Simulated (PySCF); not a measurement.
Electrostatic solvation of a mixed set.

Computed with PySCF at B3LYP/def2-SVPD, non-relativistic, each on one gas-phase PBE0-D3(BJ)/def2-SVP geometry that isn't relaxed in the solvent. The solvent is an IEF-PCM continuum (van der Waals radii × 1.2). Only the electrostatic response of the medium enters.

Question: Order them by E(solvent) − E(gas) in chloroform (ε = 4.711), most negative first (kJ/mol).
A. `[H]/[N:1]=[CH:2]\[CH:3]1[CH:4]=[CH:5][CH2:6][CH:7]=[CH:8]1` with N1–C2–C3–C4 -13°
B. `[CH3:1][CH2:2][c:3]1[cH:4][cH:5][cH:6][n:7][cH:8]1` with C1–C2–C3–C4 -87°
C. `[O:1]=[CH:2][N:3]1[BH:4][NH:5][BH:6][NH:7][BH:8]1` with O1–C2–N3–B4 -1°

Answer: C (-20.4), A (-18.4), B (-13.9).

```
            SMILES  charge  ΔE (kJ/mol)  polarisation term (kJ/mol)  HOMO shift (eV)  dipole gas (D)  dipole solvent (D)  atoms  lowest singlet, gas (eV)  lowest singlet, solvent (eV)
       O=CN1BNBNB1       0        -20.4                       -23.4            -0.17            3.82                4.68     14                      4.81                          4.96
[H]/N=C\C1C=CCC=C1       0        -18.4                       -20.9            +0.09            2.81                3.41     17                      5.01                          4.99
        CCc1cccnc1       0        -13.9                       -16.2            -0.10            2.51                3.24     17                      4.73                          4.88
```

The polarisation term is half the interaction of the solute with the induced surface charges. Singlets are vertical TDDFT energies (frozen core, non-equilibrium response), the lowest in each medium.

Timing: 6 timed runs behind this (TDDFT B3LYP/def2-SVPD; inputs of 14 to 17 atoms) needed 29 s to 12 min of wall time each (median 58 s), on one thread of various Arm Neoverse and Intel Xeon processors (where recorded). Some hosts were shared with other jobs.
